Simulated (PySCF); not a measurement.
## Electronic structure of Rn⁺ (radon, charge +1) at the UHF level

Configuration: [Xe] 4f14 5d10 6s1 6p6, 2S determinant (an excited configuration). Calculation: PySCF 2.14, in x2c-QZVPPall (16s10p9d6f1g, 142 functions); scalar relativity by spin-free X2C-1e.

```
Total energy                        : -23555.349711 hartree
One-electron energy                 : -32098.5080 hartree
Hartree (Coulomb) energy            : 8966.2943 hartree
Exchange energy                     : -423.1361 hartree
⟨S²⟩                                : 0.7654
⟨L²⟩                                : 0.000
Sum of ⟨r⟩                          : 49.37 bohr
Sum of ⟨r²⟩                         : 67.09 bohr²
Langevin diamagnetic susceptibility : -53.1 ×10⁻⁶ cm³/mol
Time after the integrals            : about 6 core-seconds
```

```tsv
shell	electrons	mean orbital energy (hartree)	rms radius, mean of both spins (bohr)
1s α	1	-3637.32956	0.0169
1s β	1	-3637.32249	0.0169
2s α	1	-668.72165	0.0683
2s β	1	-668.71672	0.0683
2p α	3	-570.58749	0.0635
2p β	3	-570.58571	0.0635
3s α	1	-167.19036	0.174
3s β	1	-167.18324	0.174
3p α	3	-138.91362	0.178
3p β	3	-138.91034	0.178
3d α	5	-110.11369	0.163
3d β	5	-110.11246	0.163
4s α	1	-41.73797	0.379
4s β	1	-41.72591	0.379
4p α	3	-32.28313	0.404
4p β	3	-32.27732	0.404
4d α	5	-21.32020	0.427
4d β	5	-21.31697	0.427
4f α	7	-9.48906	0.442
4f β	7	-9.48655	0.442
5s α	1	-8.84251	0.821
5s β	1	-8.81451	0.821
5p α	3	-5.96944	0.922
5p β	3	-5.95553	0.922
5d α	5	-2.51589	1.14
5d β	5	-2.49610	1.14
6s α	1	-1.48424	1.97
6p α	3	-0.79571	2.49
6p β	3	-0.69385	2.49
```

Spin-orbit coupling, which splits the p, d and f shells strongly at this Z, is absent.

Densities and radii are taken from the X2C orbitals without a picture-change correction, which distorts them close to the nucleus.
